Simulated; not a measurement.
Neutral silver, configuration [Kr] 4d9.5 5s1 5p0.5 (fractional occupations, a model configuration). Calculated with a radial shooting solver on a logarithmic mesh with Libxc functionals: Dirac Kohn-Sham, revPBE, spin-unpolarised, spherical densities, point nucleus; open shells fill j = l - 1/2 first.

Spin-orbit splittings of the eigenvalues, e(l+1/2) - e(l-1/2), with zeta = 2 splitting/(2l+1) and mean radii in bohr:

| shell | occ. | splitting (eV) | zeta (eV) | <r> j=l-1/2 | <r> j=l+1/2 |
|---|---|---|---|---|---|
| 2p | 6 | 175.3 | 116.9 | 0.1141 | 0.1192 |
| 3p | 6 | 30.94 | 20.63 | 0.3600 | 0.3708 |
| 3d | 10 | 6.231 | 2.492 | 0.3437 | 0.3472 |
| 4p | 6 | 5.095 | 3.397 | 0.9777 | 1.009 |
| 4d | 9.5 | 0.5784 | 0.2314 | 1.363 | 1.385 |
| 5p | 0.5 | 0.1465 | 0.09767 | 4.694 | 4.956 |

The run behind this needed 0.2 s of wall time on one thread (processor not recorded).
